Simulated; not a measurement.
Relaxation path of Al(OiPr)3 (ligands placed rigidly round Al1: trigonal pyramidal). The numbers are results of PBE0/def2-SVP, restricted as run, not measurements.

SMILES: CC([O][Al]([O]C(C)C)[O]C(C)C)C
```xyz
34

Al    -0.2027    -0.3287     1.5477
O      1.2038    -0.3287     0.6688
C      2.4531     0.2336     0.3898
C      2.7666     1.3740     1.3511
C      2.4699     0.7103    -1.0628
H      3.2057    -0.5611     0.5146
H      2.0291     2.1635     1.2221
H      3.7624     1.7714     1.1701
H      2.7000     1.0099     2.3733
H      2.2322    -0.1195    -1.7244
H      1.7217     1.4879    -1.1995
H      3.4498     1.1034    -1.3241
O     -0.9059     0.8893     0.6689
C     -1.8355     1.9296     0.5590
C     -2.9847     1.4812    -0.3421
C     -1.1369     3.1683    -0.0018
H     -2.2383     2.1688     1.5536
H     -2.6109     1.2660    -1.3406
H     -3.7456     2.2549    -0.4026
H     -3.4287     0.5745     0.0636
H     -0.3163     3.4525     0.6528
H     -0.7342     2.9517    -0.9884
H     -1.8373     3.9961    -0.0742
O     -0.9042    -1.5438     0.6709
C     -0.8665    -2.4529    -0.3887
C     -1.3910    -3.8036     0.0999
C      0.5483    -2.5785    -0.9438
H     -1.5310    -2.0767    -1.1813
H     -0.7558    -4.1731     0.9016
H     -1.3967    -4.5237    -0.7138
H     -2.4023    -3.6913     0.4836
H      0.9042    -1.5956    -1.2407
H      1.2049    -2.9599    -0.1642
H      0.5726    -3.2498    -1.7984
```
Charge 0, spin multiplicity 1.

Energy above the end point at the optimiser's evaluations (trial steps that it rejected included):

```
evaluation | kcal/mol
        1 | ############################## 80.58
        4 | ##### 14.36
        8 | # 3.00
       11 | # 1.80
       15 |  1.03
       18 |  0.65
       22 |  0.20
       25 |  0.05
       29 |  0.01
       32 |  0.00
       36 |  0.00
       39 |  0.00
```

Distances along the way (Å):

```tsv
evaluation	Al1–O24	Al1–O2	Al1–O13
1	1.65	1.66	1.66
8	1.70	1.70	1.68
16	1.69	1.70	1.69
23	1.69	1.70	1.69
31	1.70	1.70	1.70
39	1.70	1.70	1.70
```

Outcome: the intended bonds are there, in a shape that is trigonal planar; minimum (C1).
